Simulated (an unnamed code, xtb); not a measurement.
Ranking isomers of C7H5FS

4 gas-phase structures of C7H5FS, from a drawn sample of its isomers (lower ones may exist). Each was relaxed with GFN2-xTB:

A. `C#CC1=C(F)CCC1=S`, a singlet
B. `CC#Cc1csc(F)c1`, a singlet
C. `C#Cc1cc(C)sc1F`, a singlet
D. `C#CCc1cc(F)cs1`, a singlet

Estimate their order in r2SCAN-D4/def2-SVP energy at these geometries, lowest first.

Calculated order at r2SCAN-D4/def2-SVP: B (0.000), C (0.171), A (0.310), D (0.374) eV.

Energies above the lowest of each column, in eV; the last columns are at PBE-D3(BJ)/def2-SVP geometries:

| structure | GFN2-xTB | HF/STO-3G | r2SCAN-D4/def2-SVP | PBE-D3(BJ)/def2-SVP | CCSD(T)/def2-SVP + ΔMP2/def2-TZVPP |
| --- | --- | --- | --- | --- | --- |
| B | 0.000 | 0.000 | 0.000 | 0.000 | 0.000 |
| C | 0.207 | 0.134 | 0.171 | 0.176 | 0.120 |
| A | 0.424 | 0.968 | 0.310 | 0.338 | 0.341 |
| D | 0.301 | 0.528 | 0.374 | 0.354 | 0.170 |

Every level run on B puts it lowest or level with the lowest. CCSD(T)/def2-SVP + ΔMP2/def2-TZVPP orders those it was run on as B (0.000), C (0.120), D (0.170), A (0.341) eV. Some further structures that were screened fall inside this span and aren't listed. Flexible structures stand in one conformer each, not always the lowest. B keeps a small imaginary mode. The ΔMP2 step shifts differences by up to 0.188 eV, which makes them less sure. ΔMP2 is the change of the MP2 energy from the smaller to the larger basis.

Over these structures GFN2-xTB departs from r2SCAN-D4/def2-SVP by 0.056 eV on average once a common shift is removed. The r2SCAN-D4/def2-SVP energy: about 1.8 s on a shared host (unnamed code, xtb 6.7.1).

Hardware for the timed runs behind this: 4 threads of Arm Neoverse V2. The machines were shared, and the unnamed code was a development build.
